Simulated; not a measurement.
All-electron atom: Es XVII in [Hg] 5f3.

Calculated with a radial shooting solver on a logarithmic mesh with Libxc functionals: scalar-relativistic Kohn-Sham, LDA (Slater exchange, Perdew-Wang correlation), spin-polarised, spherical densities, point nucleus; open shells are filled with parallel spins first (spin-orbit coupling, left out, can overturn this in heavy ions).

Energy parts (eV):
part                       energy
total                  -918087.07
kinetic                1121735.16
electron-nucleus      -2336719.64
Hartree                 310815.49
exchange-correlation    -13918.09

Orbitals (lengths in bohr, moments of r in powers of bohr; <r^-3> diverges for s and p1/2):
orbital,occ.,eigenvalue (eV),<r>,<r^-3>,<1/r>
1s down,1,-139595.8,0.01217,-,141.8
1s up,1,-139595.8,0.01217,-,141.8
2s up,1,-27122.63,0.05107,-,33.42
2s down,1,-27122.59,0.05107,-,33.42
2p up,3,-21917.99,0.04874,65370,26.55
2p down,3,-21917.96,0.04874,65370,26.55
3s up,1,-7243.400,0.1321,-,12.21
3s down,1,-7242.745,0.1321,-,12.21
3p up,3,-5824.872,0.1382,16330,10.31
3p down,3,-5824.186,0.1382,16330,10.31
3d up,5,-4741.165,0.1262,1685,9.473
3d down,5,-4740.604,0.1262,1685,9.473
4s up,1,-2153.703,0.2837,-,5.353
4s down,1,-2153.230,0.2837,-,5.352
4p up,3,-1691.714,0.3091,4478,4.597
4p down,3,-1691.269,0.3091,4478,4.597
4d up,5,-1279.057,0.3193,427.7,4.151
4d down,5,-1278.561,0.3192,427.8,4.151
4f up,7,-859.6227,0.3089,98.71,3.817
4f down,7,-858.9370,0.3088,98.72,3.817
5s up,1,-730.9349,0.5712,-,2.499
5s down,1,-728.9101,0.5706,-,2.504
5p up,3,-579.7824,0.6419,1203,2.143
5p down,3,-577.3528,0.6411,1208,2.147
5d up,5,-433.8733,0.7217,101.9,1.847
5d down,5,-431.1887,0.7210,102.3,1.850
6s up,1,-326.9150,1.085,-,1.258
6s down,1,-324.4968,1.088,-,1.254
5f up,3,-292.1129,0.8510,17.79,1.506
5f down,0,-289.3413,0.8516,17.82,1.506

The highest occupied level is 5f up at -292.11 eV. Summed over all electrons, <r^2> = 18.38 bohr^2, which gives a Langevin (diamagnetic) susceptibility term of -14.6 x 10^-6 cm^3/mol. For comparison, the ionisation energy in NIST's Atomic Spectra Database is 317 eV (theoretical). In exact Kohn-Sham theory the highest level is minus the ionisation energy, but local and semilocal functionals leave it too shallow, through self-interaction and a potential that decays too fast; potentials with the right tail come closer. The density falls to 0.001 e/bohr^3 at r = 2.11 bohr. Spin moment in Bohr magnetons: 3.

Run time: the calculation behind this needed 0.33 s (wall time) on one thread (processor not recorded).
